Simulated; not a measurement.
Values are calculated unless marked as measured or tabulated.
All-electron atom: the plutonium ion Pu+ in [Rn] 5f6 7s1. Code: a radial shooting solver on a logarithmic mesh with Libxc functionals. Model: Dirac Kohn-Sham, PBEsol, spin-unpolarised, spherical densities, finite nucleus; open shells are shared between the two j in proportion to 2j + 1; Fermi nuclear charge, rms radius 5.8948 fm.

X-ray form factor f0, the Fourier transform of the density (f0(0) = 93):

| sin(theta)/lambda (1/angstrom) | f0 (electrons) |
|---|---|
| 0.05 | 91.693 |
| 0.1 | 88.341 |
| 0.15 | 83.974 |
| 0.2 | 79.300 |
| 0.25 | 74.690 |
| 0.3 | 70.348 |
| 0.4 | 62.769 |
| 0.5 | 56.549 |
| 0.6 | 51.317 |
| 0.8 | 42.888 |
| 1 | 36.454 |
| 1.25 | 30.233 |
| 1.5 | 25.269 |
| 2 | 18.338 |

Time and hardware: the calculation behind this needed 0.31 s on one thread (processor not recorded).
